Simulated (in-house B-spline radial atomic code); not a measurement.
How numerical settings move a run on At IV (At3+), [Xe] 4f14 5d10 6s2 6p2. Computed with a B-spline radial code for spherical atoms: Dirac-Hartree-Fock, average of configuration, Fermi nucleus of rms radius 5.53912 fm.

Command:
```bash
python run_scf.py task.json out
```
Settings of the sound reference run:
```
Z                85
electrons        82
configuration    [Xe] 4f14 5d10 6s2 6p2
hamiltonian      dirac
method           hf
spin_polarised   False
nucleus          fermi
rms_radius       5.539119
mass_number      210
atomic_mass      209.9871
speed_of_light   137.036
knot_spacing     0.22
spline_order     8
gauss_points     12
box_radius       16.22
max_iterations   70
damping          0.5
damped_steps     3
diis_vectors     10
tolerance        1e-08
start            Thomas-Fermi
```

Time taken, with all properties: 1.5 s on 1 thread of Arm Neoverse V2 (shared host).

It converges in 10 iterations to -22907.714067 hartree, with 6p3/2 at -35.5616 eV. The other runs change the listed settings, some to values that make no sense; their results aren't properties of the atom or ion. Radii are in bohr (the nuclear one in fm), a minus after a letter asks for a j subshell, and «unchanged» means within 1e-8 hartree. The run stops when the residual is below 10 × tolerance × max(1, Z/10), or a noise floor if that is larger, and the energy moves by less than 1e-8 × √|E| hartree; so very loose and very tight tolerances often act alike.

```tsv
changed settings	outcome
knot_spacing = 0.75	converged in 10 iterations, energy +5.70e+01 hartree from the reference, 6p3/2 level +9.3e-01 eV (the program warns: 6p3/2 reaches the box edge; 3s1/2 reaches the box edge)
diis_vectors = 0	converged in 19 iterations, energy unchanged, 6p3/2 level -6.8e-06 eV
knot_spacing = 0.55	converged in 10 iterations, energy +2.24e+00 hartree from the reference, 6p3/2 level +2.3e-02 eV (the program warns: 5s1/2 reaches the box edge)
box_radius = 1.62	converged in 9 iterations, energy +3.69e+01 hartree from the reference, 6p3/2 level +2.3e+02 eV (the program warns: 6p3/2 has a positive eigenvalue: unbound, held by the box; 5d5/2 has a positive eigenvalue: unbound, held by the box)
box_radius = 4.87	converged in 10 iterations, energy +2.06e-02 hartree from the reference, 6p3/2 level +4.3e-01 eV (the program warns: 6p3/2 reaches the box edge; 5d3/2 reaches the box edge)
spline_order = 6, first_knot = 0.0118, max_iterations = 75	converged in 9 iterations, energy +4.73e+01 hartree from the reference, 6p3/2 level +1.5e-01 eV
box_radius = 3.24	converged in 9 iterations, energy +6.79e-01 hartree from the reference, 6p3/2 level +8.9e+00 eV (the program warns: 6p3/2 reaches the box edge; 5s1/2 reaches the box edge)
knot_spacing = 2	converged in 10 iterations, energy +4.67e+03 hartree from the reference, 6p3/2 level +8.3e+00 eV (the program warns: 6p3/2 reaches the box edge; 1s1/2 reaches the box edge)
box_radius = 2.43	converged in 9 iterations, energy +4.17e+00 hartree from the reference, 6p3/2 level +4.0e+01 eV (the program warns: 6p3/2 has a positive eigenvalue: unbound, held by the box; 5s1/2 reaches the box edge)
box_radius = 64.88	converged in 10 iterations, energy unchanged
box_radius = 0.97	converged in 8 iterations, energy +3.65e+02 hartree from the reference, 6p3/2 level +1.3e+03 eV (the program warns: 6p3/2 has a positive eigenvalue: unbound, held by the box; 5s1/2 has a positive eigenvalue: unbound, held by the box)
knot_spacing = 1.4	converged in 10 iterations, energy +2.24e+03 hartree from the reference, 6p3/2 level +7.2e+00 eV (the program warns: 6p3/2 reaches the box edge; 1s1/2 reaches the box edge)
box_radius = 8.11	converged in 10 iterations, energy +7.89e-06 hartree from the reference, 6p3/2 level +2.8e-04 eV (the program warns: 6p3/2 reaches the box edge; 6s1/2 reaches the box edge)
knot_spacing = 1.4, first_knot = 0.0353, max_iterations = 50, damped_steps = 30	converged in 22 iterations, energy +3.09e+03 hartree from the reference, 6p3/2 level +1.2e+01 eV (the program warns: 6p3/2 reaches the box edge; 2p1/2 reaches the box edge)
electrons = 83, configuration = [Xe] 4f14 5d10 6s2 6p2 7s-1, max_iterations = 50	stopped with error: j subshells need the Dirac Hamiltonian and l > 0
knot_spacing = 0.4	converged in 10 iterations, energy +2.22e-02 hartree from the reference, 6p3/2 level +2.6e-04 eV
knot_spacing = 0.3	converged in 10 iterations, energy +1.17e-04 hartree from the reference, 6p3/2 level -7.6e-06 eV
spline_order = 10, max_iterations = 100, diis_vectors = 2, tolerance = 1e-10	converged in 11 iterations, energy +6.63e-07 hartree from the reference, 6p3/2 level +8.3e-07 eV
knot_spacing = 0.1	converged in 9 iterations, energy -1.85e-07 hartree from the reference, 6p3/2 level +2.1e-06 eV
```

**Question.** What happens with diis_vectors = 4?

**Answer.** Converged in 10 iterations, energy unchanged, 6p3/2 level +2.8e-07 eV.

**Question.** What happens with knot_spacing = 0.3, spline_order = 6, first_knot = 0.00118, max_iterations = 75, diis_vectors = 20?

**Answer.** Converged in 10 iterations, energy +1.45e+00 hartree from the reference, 6p3/2 level -3.8e-04 eV.

**Question.** What happens with diis_vectors = 1?

**Answer.** Converged in 26 iterations, energy unchanged, 6p3/2 level -5.7e-06 eV.

**Question.** What happens with knot_spacing = 1?

**Answer.** Converged in 10 iterations, energy +7.78e+01 hartree from the reference, 6p3/2 level +2.6e-01 eV (the program warns: 3s1/2 reaches the box edge; 3p1/2 reaches the box edge).
